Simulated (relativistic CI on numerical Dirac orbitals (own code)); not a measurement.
# Sensitivity of the levels of Rn⁵⁴⁺ to α and to the nuclear radius

These numbers are calculated, not measured: Dirac-Coulomb-Breit CI, KLI orbitals optimised for each configuration, derivatives by finite differences, unscaled Slater integrals, QED left out (own radial code, finite nucleus).

Configurations in the expansion (outside the closed core [Ar] 3d10): 4s2.4p2, 4s.4p3, 4s2.4p.4d, 4p4, 4s2.4d2, 4s2.4p.4f, 4s.4p2.4d, 4s2.4f2. Levels of other configurations are missing.

With x = (α/α₀)² − 1 an excitation energy changes as ω = ω₀ + qx; K = 2q/ω₀ is the relative enhancement. Terms are leading LS components, so labels can repeat. The field-shift factor is F = δν/δ⟨r²⟩ for the transition from the lowest level.

Lowest level 4s2.4p2 3P_0.

```csv
Level,ω₀ (cm⁻¹),q (cm⁻¹),K,F (GHz/fm²)
4s2.4p2 3P_1,1692872,2.302e+06,2.72,-733
4s2.4p2 1D_2,1736587,2.3e+06,2.65,-735
4s.4p3 3P°_2,2762172,2.559e+06,1.85,-7590
4s.4p3 3D°_1,2921558,2.551e+06,1.75,-7290
4s2.4p.4d 3F°_2,3297842,2.387e+06,1.45,-707
4s2.4p2 3P_2,3462822,4.606e+06,2.66,-1510
4s2.4p.4d 3D°_1,3505260,2.414e+06,1.38,-1110
4s2.4p2 1S_0,3556911,4.608e+06,2.59,-1510
4s2.4p.4d 3P°_2,3762477,2.804e+06,1.49,-892
4s2.4p.4d 3F°_3,3769606,2.801e+06,1.49,-742
4s.4p2.4d 3D_1,4357226,2.661e+06,1.22,-7670
4s.4p2.4d 3D_2,4397416,2.671e+06,1.21,-7680
4s.4p3 3D°_2,4417705,4.803e+06,2.17,-8190
4s.4p3 3D°_3,4513426,4.829e+06,2.14,-8150
4s.4p3 3P°_0,4573108,4.836e+06,2.11,-8070
4s.4p3 3P°_1,4659355,4.857e+06,2.08,-8110
4s.4p3 1D°_2,4676983,4.829e+06,2.06,-7810
4s.4p3 3S°_1,4695231,4.836e+06,2.06,-8310
4s.4p2.4d 3D_3,4791370,3.051e+06,1.27,-7570
4s.4p2.4d 3F_2,4880360,3.07e+06,1.26,-7750
4s2.4p.4d 3D°_2,5177035,4.714e+06,1.82,-2010
4s2.4p.4d 3F°_3,5190093,4.693e+06,1.81,-1480
4s2.4p.4d 3P°_1,5193190,4.718e+06,1.82,-1740
```

At this charge energies of transitions that change n are usually good to better than 1 %, and those within a shell (Δn = 0) to a few per cent.
